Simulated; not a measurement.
Ideal-gas functions of CH2InNO, SMILES `O=C=[N][InH2]` at 600 K and 1 bar, from a frequency run at PBE0-D4/def2-TZVP.

Molar mass 158.85 g/mol, point group Cs (symmetry number 1), electronic degeneracy 1, moments of inertia 10.345, 342.754, 353.1 u Å². Harmonic wavenumbers (cm⁻¹, unscaled): 67, 77, 398, 429, 551, 580, 656, 668, 1422, 1877, 1901, 2336.

Use S(trans) = R[1.5 ln M + 2.5 ln T − 1.1517]; rotational temperatures θ = 24.2544 K / I; S(rot) = R[ln(√π/σ · √(T³/θAθBθC)) + 1.5]; for each mode x = 1.438777 ν̃/T, S = R[x/(eˣ − 1) − ln(1 − e⁻ˣ)] and H = RT x/(eˣ − 1); 1 cm⁻¹ = 0.0119627 kJ/mol; R = 8.31446 J/(mol·K).

Task: By hand: the entropy, in J/(mol·K).

Result: Translation 186.6. Rotation: θ = 2.3446, 0.0708, 0.0687 K, giving 115.6. Vibration, mode by mode: 23.53, 22.37, 9.01, 8.44, 6.58, 6.21, 5.36, 5.23, 1.25, 0.51, 0.49, 0.20, in all 89.2. Electronic 0.0. Sum 391.4 J/(mol·K).

Task: By hand: H − E and G − E in kJ/mol, counted from the electronic energy.

Result: Zero-point energy ½ × 10962 × 0.0119627 = 65.6; thermal vibration 24.9; translation, rotation and pV give 4 RT = 20.0. H − E = 110.5 kJ/mol, and G − E = 110.5 − 600 × 391.4/1000 = -124.3 kJ/mol.

Vibration gives 23 % of the entropy, 45.9 J/(mol·K) of it from the modes under 150 cm⁻¹: soft modes count most, and the harmonic formula is weakest for them.

Wall times of runs on this molecule (6 atoms): PBE0-D4/def2-TZVP relaxation, 21 s; PBE0-D4/def2-TZVP vibrational analysis, 26 s. They ran on 4 threads of Intel Xeon 6975P-C. The hosts were shared, and the program was a development build.
